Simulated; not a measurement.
`O/[C]([GaH2])=C/[SiH3]` + `CCS` → `CC[S][GaH2]` + `O/C=C/[SiH3]`  (ligand exchange at a Ga–C bond)

Calculated with an electronic-structure code (gas phase, PBE0-D4/def2-TZVP geometries, no zero-point term in ΔE). CCSD(T)/CBS is the MP2 limit (def2-TZVPP, def2-QZVPP) plus CCSD(T) − MP2 in def2-TZVPP, frozen cores. Double bonds are as drawn, so ΔE can hold a change between cis and trans. Functionals use def2-TZVPP. B3LYP here is the variant with VWN-RPA as its local correlation; programs differ in this. For Ga outer-core shells are correlated without core-valence functions, which leaves a few kJ/mol of doubt a bond. Scalar relativity is left out up to krypton. One conformer a species, not always the lowest.

```csv
level,ΔE (kJ/mol)
revPBE,-121.6
B3LYP,-122.6
r2SCAN0,-128.0
HF/CBS(def2),-132.5
```

Question: What does CCSD(T)/CBS give? (Best estimate.)

Answer: The calculation gave: -119.0 kJ/mol. The listed levels differ from it by -2.6, -3.6, -9.0, -13.5 kJ/mol.

Largest T1 diagnostic among the species: 0.014.

From BLYP to BHLYP (50 % exact exchange), in def2-TZVPP and without D4, ΔE moves by −7.1 kJ/mol. In def2-TZVPP, CCSD(T) changes the Hartree–Fock value by +15.2 kJ/mol (the triples alone add +1.3 kJ/mol) and MP2 changes it by +11.7 kJ/mol. At CCSD(T), def2-SVP lies −7.2 kJ/mol from the extrapolated value and def2-TZVPP +0.3 kJ/mol.

CCSD(T)/CBS has its own doubt, a few kJ/mol and more with outer-core shells, so smaller differences from it don't rank the levels.

Wall-clock times of runs on species here (9 to 12 atoms): PBE0-D4/def2-TZVPP single point (4 runs), 1.2 to 3.3 s each; MP2/def2-QZVPP single point (4 runs), 8.5 to 27 s each; PBE0-D4/def2-TZVP relaxation (4 runs), 9.5 to 52 s each; PBE0-D4/def2-TZVP vibrational analysis (4 runs), 50 s to 3 min each. They ran on 2 to 4 threads of various AMD EPYC and Intel Xeon processors. The hosts were shared, so the times are rough. The program was a development build.
